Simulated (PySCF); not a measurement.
PySCF input (BP86/def2-TZVPD):

```python
from pyscf import gto, scf, dft

mol = gto.M(
    atom='''
    Bi    0.01345539   -0.00795642    0.23304759
    F     0.68809885    1.27220662   -1.07573752
    F    -0.81218746   -1.19883070   -1.07347911
    ''',
    basis='def2-tzvpd',
    ecp='def2-tzvp',
    charge=1,
    spin=0,
    verbose=4,
)

mf = dft.RKS(mol, xc='bp86').density_fit(auxbasis='def2-universal-jkfit')
mf.grids.level = 3
mf.conv_tol = 1e-9
mf.max_cycle = 100
mf.max_memory = 1500
mf.kernel()
if not mf.converged:
    mf = mf.newton()
    mf.kernel(mf.make_rdm1())
mf.analyze()
```

Output:

```
ECP def2-tzvp not found for  F
PySCF version 2.14.0

[INPUT] verbose = 4
[INPUT] num. atoms = 3
[INPUT] num. electrons = 40
[INPUT] charge = 1
[INPUT] spin (= nelec alpha-beta = 2S) = 0
[INPUT] symmetry False subgroup None
[INPUT] Mole.unit = angstrom
[INPUT] Symbol           X                Y                Z      unit          X                Y                Z       unit  Magmom
[INPUT]  1 Bi     0.013455390000  -0.007956420000   0.233047590000 AA    0.025427001999  -0.015035454732   0.440396119090 Bohr   0.0
[INPUT]  2 F      0.688098850000   1.272206620000  -1.075737520000 AA    1.300318373128   2.404122085659  -2.032849294719 Bohr   0.0
[INPUT]  3 F     -0.812187460000  -1.198830700000  -1.073479110000 AA   -1.534811861206  -2.265461692721  -2.028581518342 Bohr   0.0

nuclear repulsion = 127.111107098013
number of shells = 46
number of NR pGTOs = 207
number of NR cGTOs = 136
basis = def2-tzvpd
ecp = def2-tzvp

******** <class 'pyscf.df.df_jk.DFRKS'> ********
method = DFRKS
initial guess = minao
damping factor = 0
level_shift factor = 0
DIIS = <class 'pyscf.scf.diis.CDIIS'>
diis_start_cycle = 1
diis_space = 8
diis_damp = 0
SCF conv_tol = 1e-09
SCF conv_tol_grad = None
SCF max_cycles = 100
direct_scf = False
XC library pyscf.dft.libxc version 7.1.2
    S. Lehtola, C. Steigemann, M. J. T. Oliveira, and M. A. L. Marques,  SoftwareX 7, 1–5 (2018)
XC functionals = bp86
    A. D. Becke,  Phys. Rev. A 38, 3098 (1988)
    J. P. Perdew,  Phys. Rev. B 33, 8822 (1986)
    J. P. Perdew,  Phys. Rev. B 34, 7406–7406 (1986)
radial grids:
    Treutler-Ahlrichs [JCP 102, 346 (1995); DOI:10.1063/1.469408] (M4) radial grids

becke partition: Becke, JCP 88, 2547 (1988); DOI:10.1063/1.454033
pruning grids: <function nwchem_prune>
grids dens level: 3
symmetrized grids: False
atomic radii adjust function: <function treutler_atomic_radii_adjust>
small_rho_cutoff = 0
Set gradient conv threshold to 3.16228e-05
Initial guess from minao.
tot grids = 51968
init E= -380.276436362501
  HOMO = -0.817726249214643  LUMO = -0.716883401914473  gap/eV = 2.74407
cycle= 1 E= -413.556086558351  delta_E= -33.3  |g|= 2.15  |ddm|= 11.8
  HOMO = -0.488848934271342  LUMO = -0.269202621417588  gap/eV = 5.97688
cycle= 2 E= -413.351453396463  delta_E= 0.205  |g|= 2.51  |ddm|= 6.38
  HOMO = -0.490054384775889  LUMO = -0.393244236045042  gap/eV = 2.63434
cycle= 3 E= -414.093077328532  delta_E= -0.742  |g|= 1.16  |ddm|= 2.74
[...]
cycle= 11 E= -414.307322463766  delta_E= -7.18e-10  |g|= 2.48e-06  |ddm|= 4.04e-05
  HOMO = -0.574474648357197  LUMO = -0.424877523728963  gap/eV = 4.07075
Extra cycle  E= -414.307322463757  delta_E= 9.78e-12  |g|= 7.82e-06  |ddm|= 5.96e-06
converged SCF energy = -414.307322463757
**** SCF Summaries ****
Total Energy =                        -414.307322463756634
Nuclear Repulsion Energy =             127.111107098013051
One-electron Energy =                 -894.880778412814948
Two-electron Energy =                  353.462348851045192
Two-electron Coulomb Energy =          391.457154851470762
DFT Exchange-Correlation Energy =      -37.994806000425584
HOMO-LUMO gap [eV] =                     4.070745105740931
**** MO energy ****
MO #1   energy= -24.5063488379208  occ= 2
MO #2   energy= -24.5063405791431  occ= 2
MO #3   energy= -6.13123217771281  occ= 2
MO #4   energy= -3.90877289011452  occ= 2
MO #5   energy= -3.89796294291496  occ= 2
MO #6   energy= -3.89726491372864  occ= 2
MO #7   energy= -1.37066199310107  occ= 2
MO #8   energy= -1.35850445812016  occ= 2
MO #9   energy= -1.33334900621983  occ= 2
MO #10  energy= -1.33267674260413  occ= 2
MO #11  energy= -1.32375847931591  occ= 2
MO #12  energy= -1.28128197625192  occ= 2
MO #13  energy= -1.24030962353445  occ= 2
MO #14  energy= -0.84456821690608  occ= 2
MO #15  energy= -0.635753797423242 occ= 2
MO #16  energy= -0.613033973570209 occ= 2
MO #17  energy= -0.606686421889984 occ= 2
MO #18  energy= -0.585961456691622 occ= 2
MO #19  energy= -0.576583990830489 occ= 2
MO #20  energy= -0.574474648357197 occ= 2
MO #21  energy= -0.424877523728963 occ= 0
MO #22  energy= -0.324162120359478 occ= 0
MO #23  energy= -0.312967617746492 occ= 0
MO #24  energy= -0.165713528052233 occ= 0
MO #25  energy= -0.105559864183349 occ= 0
MO #26  energy= -0.10128327169221  occ= 0
MO #27  energy= -0.0967014952689551 occ= 0
MO #28  energy= -0.0833350655674853 occ= 0
MO #29  energy= -0.0711048339410546 occ= 0
MO #30  energy= -0.0708103527246935 occ= 0
MO #31  energy= -0.0675626152413604 occ= 0
MO #32  energy= -0.0624796519550347 occ= 0
MO #33  energy= 0.000437142852710767 occ= 0
MO #34  energy= 0.0162199362214677 occ= 0
MO #35  energy= 0.0202486426437297 occ= 0
MO #36  energy= 0.0343743516465644 occ= 0
MO #37  energy= 0.0402531276746467 occ= 0
MO #38  energy= 0.0448459145676304 occ= 0
MO #39  energy= 0.0885807840523533 occ= 0
MO #40  energy= 0.10003341464728   occ= 0
MO #41  energy= 0.103454097969063  occ= 0
MO #42  energy= 0.109497265714163  occ= 0
MO #43  energy= 0.118881280899866  occ= 0
MO #44  energy= 0.144824389808582  occ= 0
MO #45  energy= 0.156115149613701  occ= 0
MO #46  energy= 0.177631885985695  occ= 0
MO #47  energy= 0.205963549757655  occ= 0
MO #48  energy= 0.239331640414908  occ= 0
MO #49  energy= 0.243327845255362  occ= 0
MO #50  energy= 0.284100261520698  occ= 0
MO #51  energy= 0.285164547777069  occ= 0
MO #52  energy= 0.360716510961016  occ= 0
MO #53  energy= 0.391461695904962  occ= 0
MO #54  energy= 0.410184391105568  occ= 0
MO #55  energy= 0.442624205703337  occ= 0
MO #56  energy= 0.443310441841768  occ= 0
MO #57  energy= 0.446614312632417  occ= 0
MO #58  energy= 0.462490633401325  occ= 0
MO #59  energy= 0.473540211966306  occ= 0
MO #60  energy= 0.473977975419276  occ= 0
MO #61  energy= 0.479234200012264  occ= 0
MO #62  energy= 0.483345320154545  occ= 0
MO #63  energy= 0.517915791075524  occ= 0
MO #64  energy= 0.559129974271638  occ= 0
MO #65  energy= 0.701835082263301  occ= 0
MO #66  energy= 0.728047627045071  occ= 0
MO #67  energy= 0.733989798343307  occ= 0
MO #68  energy= 0.748103633673716  occ= 0
MO #69  energy= 0.758414598994381  occ= 0
MO #70  energy= 0.775473317819677  occ= 0
MO #71  energy= 0.846398616221157  occ= 0
MO #72  energy= 0.855711021140523  occ= 0
MO #73  energy= 0.897424539790176  occ= 0
MO #74  energy= 0.899167848025447  occ= 0
MO #75  energy= 0.902919443397905  occ= 0
MO #76  energy= 0.922961070224286  occ= 0
MO #77  energy= 0.925605357684738  occ= 0
MO #78  energy= 1.11011661515224   occ= 0
MO #79  energy= 1.22347735394296   occ= 0
MO #80  energy= 1.71375491222679   occ= 0
MO #81  energy= 1.7744049818357    occ= 0
MO #82  energy= 1.77788180208976   occ= 0
MO #83  energy= 1.79043012400401   occ= 0
MO #84  energy= 1.81863523710695   occ= 0
MO #85  energy= 1.86093001712351   occ= 0
MO #86  energy= 1.88597130193168   occ= 0
MO #87  energy= 1.91570321044959   occ= 0
MO #88  energy= 1.96799221980362   occ= 0
MO #89  energy= 1.96819862672467   occ= 0
MO #90  energy= 1.97852050615191   occ= 0
MO #91  energy= 1.9864570744737    occ= 0
MO #92  energy= 2.05553724519912   occ= 0
MO #93  energy= 2.11356856875905   occ= 0
MO #94  energy= 2.14278328200463   occ= 0
MO #95  energy= 2.16010526175579   occ= 0
MO #96  energy= 2.4523933043651    occ= 0
MO #97  energy= 2.99799731415746   occ= 0
MO #98  energy= 2.99845379272536   occ= 0
MO #99  energy= 2.99988485221601   occ= 0
MO #100 energy= 3.07242606766601   occ= 0
MO #101 energy= 3.07424450942534   occ= 0
MO #102 energy= 3.3200849654795    occ= 0
MO #103 energy= 3.39564834365316   occ= 0
MO #104 energy= 3.8081728860245    occ= 0
MO #105 energy= 3.87548273611395   occ= 0
MO #106 energy= 6.48765565249927   occ= 0
MO #107 energy= 6.49544144564676   occ= 0
[...]
```
